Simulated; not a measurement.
Q: Species: Pa9+. Configuration: [Hg] 6p2. All-electron calculation, scalar-relativistic Kohn-Sham, LB94 model potential, spin-polarised, spherical densities, finite nucleus; open shells are filled with parallel spins first (spin-orbit coupling, left out, can overturn this in heavy ions); Fermi nuclear charge, rms radius 5.6995 fm. Program: a radial shooting solver on a logarithmic mesh with Libxc functionals. Some entries of the table are withheld. Estimate them.

orbital  occ.  eigenvalue (Ry)  <1/r> (bohr^-1)  r(max) (bohr)
1s up       1        -8332.265            120.4       0.008283
1s down     1        -8332.264            120.4       0.008283
2s up       1        -1560.965            28.37        0.04908
2s down     1        -1560.959            28.37        0.04908
2p up       3        -1304.489            23.86        0.04180
2p down     3        -1304.481            23.86        0.04180
3s up       1        -400.4260            10.46         0.1389
3s down     1        -400.4196            10.46         0.1389
3p up       3        -329.0011            9.195         0.1413
3p down     3        -328.9949            9.195         0.1413
3d up       5        -265.6874            8.546         0.1154
3d down     5        -265.6822            8.546         0.1154
4s up       1        -108.4871            4.551         0.3097
4s down     1        -108.4797            4.551         0.3097
4p up       3        -85.21570            4.017         0.3306
4p down     3        -85.21019            4.017         0.3306
4d up       5        -61.29602            3.634         0.3340
4d down     5        -61.29169            3.634         0.3340
4f up       7        -35.80446            3.299         0.2904
4f down     7        -35.79986            3.299         0.2904
5s up       1        -31.28341            2.068         0.6429
5s down     1        -31.27102            2.067         0.6428
5p up       3        -24.00753            1.787         0.7144
5p down     3        -24.00525            1.784         0.7147
5d down     5              (1)            1.489         0.8098
5d up       5              (2)            1.494         0.8082
6s down     1        -12.04150              (3)          1.315
6s up       1        -11.97785              (4)          1.317
6p down     0         -9.82835           0.8405          1.504
6p up       2         -9.79838           0.8315          1.512

A: 
(1) 5d down eigenvalue (Ry): -16.25320
(2) 5d up eigenvalue (Ry): -16.23106
(3) 6s down <1/r> (bohr^-1): 0.9732
(4) 6s up <1/r> (bohr^-1): 0.9676

The run behind this took 0.32 s of wall time on one thread (processor not recorded).
